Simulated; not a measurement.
Program: an electronic-structure code. Geometries: PBE0-D4/def2-TZVP. ΔE: electronic, gas phase. CBS: MP2 limit from def2 TZ/QZ plus the TZ coupled-cluster correction, frozen cores. This one scheme is used for every species. DFT in def2-TZVPP. For Ga outer-core shells are correlated without core-valence functions, which leaves a few kJ/mol of doubt a bond. Scalar relativity is left out up to krypton. One conformer a species, not always the lowest.

Consider the formal hydrolysis of a Ga–N bond: `C[N](C)[Ga]([NH2])[SH]` + H₂O → `C[N](C)[Ga]([OH])[SH]` + NH₃.

```csv
level,ΔE (kJ/mol)
PBE-D4,-24.4
HF/def2-QZVPP,-28.1
```

Q: What does CCSD(T)/CBS give? (Best estimate.)

A: the program gave: -19.0 kJ/mol. The listed levels differ from it by -5.4, -9.1 kJ/mol.

Largest T1 diagnostic among the species: 0.013.

In def2-TZVPP, CCSD(T) changes the Hartree–Fock value by +4.7 kJ/mol (the triples alone add −0.1 kJ/mol) and MP2 changes it by +5.7 kJ/mol. The D4 term adds +3.8 kJ/mol with B3LYP and +2.2 kJ/mol with PBE0; it sums over pairs of atoms, weighted by their polarisabilities, and B3LYP, whose exchange is more repulsive, gets the larger term.

B3LYP here is the variant with VWN-RPA as its local correlation; programs differ in this.

CCSD(T)/CBS has its own doubt, a few kJ/mol and more with outer-core shells, so smaller differences from it don't rank the levels.

Wall times of runs on species here (3 to 15 atoms): PBE0-D4/def2-TZVPP single point (4 runs), 0.2 to 11 s each on 2 threads, plus one NVIDIA H100 GPU for 2 of the runs; MP2/def2-QZVPP single point (2 runs), 6 to 17 s each on one NVIDIA H100 GPU, with 2 threads. The processor was AMD EPYC 7R13 (where recorded). Some hosts and some GPUs were shared, and the program was a development build.
